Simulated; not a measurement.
Species: Sg+. Configuration: [Rn] 5f14 6d3 6f2 (not the ground configuration).

Calculated with a radial shooting solver on a logarithmic mesh with Libxc functionals: scalar-relativistic Kohn-Sham, LDA (Slater exchange, Perdew-Wang correlation), spin-polarised, spherical densities, point nucleus; open shells are filled with parallel spins first (spin-orbit coupling, left out, can overturn this in heavy ions).

Energy parts (eV):
total: -1102425.43
kinetic: 1411122.72
electron-nucleus: -2894897.33
Hartree: 397555.33
exchange-correlation: -16206.14

Orbitals (lengths in bohr, moments of r in powers of bohr; r(max) is where P^2 peaks):
| orbital | occ. | eigenvalue (eV) | <r> | r(max) |
|---|---|---|---|---|
| 1s down | 1 | -166430.7 | 0.01082 | 0.006031 |
| 1s up | 1 | -166430.7 | 0.01082 | 0.006031 |
| 2s up | 1 | -33006.04 | 0.04542 | 0.03798 |
| 2s down | 1 | -33005.97 | 0.04542 | 0.03798 |
| 2p up | 3 | -25610.83 | 0.04467 | 0.03434 |
| 2p down | 3 | -25610.76 | 0.04467 | 0.03434 |
| 3s up | 1 | -8710.272 | 0.1181 | 0.1091 |
| 3s down | 1 | -8710.241 | 0.1181 | 0.1091 |
| 3p up | 3 | -6723.102 | 0.1263 | 0.1162 |
| 3p down | 3 | -6723.070 | 0.1263 | 0.1162 |
| 3d up | 5 | -5396.660 | 0.1160 | 0.09577 |
| 3d down | 5 | -5396.610 | 0.1160 | 0.09577 |
| 4s up | 1 | -2415.101 | 0.2525 | 0.2418 |
| 4s down | 1 | -2415.042 | 0.2525 | 0.2418 |
| 4p up | 3 | -1771.773 | 0.2798 | 0.2669 |
| 4p down | 3 | -1771.715 | 0.2798 | 0.2669 |
| 4d up | 5 | -1266.662 | 0.2888 | 0.2693 |
| 4d down | 5 | -1266.595 | 0.2888 | 0.2694 |
| 4f up | 7 | -775.7957 | 0.2763 | 0.2281 |
| 4f down | 7 | -775.7330 | 0.2763 | 0.2281 |
| 5s up | 1 | -600.1550 | 0.5043 | 0.4860 |
| 5s down | 1 | -600.0233 | 0.5043 | 0.4860 |
| 5p up | 3 | -389.5489 | 0.5793 | 0.5515 |
| 5p down | 3 | -389.4255 | 0.5793 | 0.5515 |
| 5d up | 5 | -210.9021 | 0.6618 | 0.6104 |
| 5d down | 5 | -210.7618 | 0.6615 | 0.6105 |
| 6s up | 1 | -109.6176 | 1.077 | 0.9951 |
| 6s down | 1 | -108.9008 | 1.073 | 0.9933 |
| 6p up | 3 | -58.5684 | 1.362 | 1.218 |
| 6p down | 3 | -57.2190 | 1.351 | 1.212 |
| 5f up | 7 | -47.6722 | 0.8631 | 0.7040 |
| 5f down | 7 | -47.2849 | 0.8577 | 0.7034 |
| 6d up | 3 | -20.1349 | 2.007 | 1.671 |
| 6d down | 0 | -18.0897 | 2.000 | 1.652 |
| 6f up | 2 | -3.3602 | 5.926 | 5.112 |
| 6f down | 0 | -2.3533 | 7.298 | 6.320 |

The highest occupied level is 6f up at -3.360 eV. The configuration is held as typed, so some empty levels lie below it. Summed over all electrons, <r^2> = 132.7 bohr^2, which gives a Langevin (diamagnetic) susceptibility term of -105 x 10^-6 cm^3/mol.

The run behind this took 0.54 s of wall time on one thread (processor not recorded).
